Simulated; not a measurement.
Reactions of C3H5NS, SMILES `CC1(S)C=N1`.

Program: an electronic-structure code. Geometries: PBE0-D4/def2-TZVP. ΔE: electronic, gas phase. CCSD(T)/CBS adds triple-zeta CCSD(T) − MP2 to the extrapolated MP2 energy (def2 sets, frozen cores). This one scheme is used for every species, atoms too. DFT in def2-TZVPP. B3LYP here is the variant with VWN-RPA as its local correlation; programs differ in this. Open shells (•) are unrestricted, without spin–orbit coupling. Spin–orbit coupling would lower the free atoms: a little for C, S. For Se outer-core shells are correlated without core-valence functions, so the limit isn't a true one: a few kJ/mol of doubt a bond, and 10 to 20 or more in all where bonds break to atoms. Scalar relativity is left out up to krypton. One conformer a species, not always the lowest.

```
                                                                reaction  B3LYP-D4 (eV)  ωB97X-V (eV)  ωB97M-V (eV)  CCSD(T)/CBS(def2) (eV)
                                 `CC1(S)C=N1` + H₂O → `CC1(O)C=N1` + H₂S           0.05         -0.01          0.02                    0.13
                                     `CC1(S)C=N1` + H₂ → `SC1C=N1` + CH₄          -0.60         -0.59         -0.59                   -0.55
`CC1(S)C=N1` + `C[SiH]1[NH][AlH]1` → `[CH3][Al]1[NH][SiH]1C` + `SC1C=N1`          -0.36         -0.33         -0.37                   -0.34
                                                 `CC1(S)C=N1` → `C#CSCN`          -0.22          0.05         -0.08                   -0.13
                                 `CC1(S)C=N1` + H–F → `CC1(F)C=N1` + H₂S          -0.03         -0.10         -0.06                    0.11
                  `CC1(S)C=N1` + `OC(F)[SeH]` → `C[Se]C(O)F` + `SC1C=N1`           0.21          0.20          0.20                    0.21
                            `CC1(S)C=N1` → `[CH2]` (triplet) + `SC1C=N1`           4.56          4.75          4.66                    4.66
                                 `CC1(S)C=N1` + H–F → `FC1(S)C=N1` + CH₄           0.17          0.15          0.17                    0.37
                                    `CC1(S)C=N1` → 3 C• + 5 H• + N• + S•          40.16         40.35         40.38                   40.05
                                               `CC1(S)C=N1` → `CC1=NCS1`          -1.20         -1.17         -1.17                   -1.18
```

Largest T1 diagnostic: 0.013, for `CC1=NCS1`.

Wall times of runs on species here (2 to 13 atoms): PBE0-D4/def2-TZVPP single point (17 runs), 0.05 to 12 s each; B3LYP-D4/def2-TZVPP single point (17 runs), 0.1 to 14 s each; wB97X-V/def2-TZVPP single point (17 runs), 0.15 to 28 s each; wB97M-V/def2-TZVPP single point (17 runs), 0.15 to 36 s each; CCSD(T)/def2-TZVPP single point (17 runs), 0.1 s to 5.4 min each; PBE0-D4/def2-TZVP vibrational analysis (14 runs), 0.15 s to 5.5 min each. They ran on 2 to 4 threads of various AMD EPYC, Arm Neoverse and Intel Xeon processors (where recorded). Some hosts were shared with other jobs. The program was a development build.
